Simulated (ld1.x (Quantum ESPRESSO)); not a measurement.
# Transferability test, TM potential for radium

Ra, norm-conserving Troullier–Martins (Kleinman–Bylander form), made with ld1.x (Quantum ESPRESSO) 7.5 (LDA (PZ), scalar-relativistic). Core [Xe] 4f14 5d10 6s2, reference 6p6 6d0 7s2 7p0. Waves: 6p (bound): rc 2.50 bohr; 6d (bound, empty): rc 4.20 bohr; 7s (bound): rc 4.20 bohr. Local part: the s channel. Core correction: none.

Energies are relative to the spin-unpolarised reference configuration 6p6 6d0 7s2 7p0; without spin polarisation the order of configurations can differ from experiment. Spin-polarised rows fill each open shell by Hund’s rule, majority spin first. The frozen-core shift is the all-electron ΔE with the core orbitals held at their reference shape minus the fully relaxed ΔE.

```tsv
valence configuration	charge	ΔE all-electron (eV)	error AE − PS (meV)	frozen-core shift (meV)
6p6 6d0 7s1 7p0	+1	5.646	+2.7	+1.3
6p6 6d0 7s0 7p0	+2	16.002	+7.3	+6.7
6p6 6d0 7s1.5 7p0	+0.5	2.255	+0.3	+0.5
6p5 6d0 7s2 7p0	+1	20.965	-78	+60
6p6 6d1 7s0 7p0	+1	7.325	-18	+4.6
6p6 6d0 7s1 7p1	0	2.445	-210	+0.1
6p6 6d1 7s1 7p0	0	2.009	-8.8	+3.2
6p6 6d0 7s1 7p0 (spin-polarised)	+1	5.509	+4.9	+1.3
6p6 6d0 7s1.5 7p0 (spin-polarised)	+0.5	2.228	+0.9	+0.5
```

Levels in the configuration 6p6 6d0 7s1.5 7p0:

```tsv
level	all-electron (eV)	pseudo (eV)
6p	-19.418	-19.397
7s	-5.624	-5.621
```

Time and hardware: the run behind this needed 3.4 s on one thread (processor not recorded).
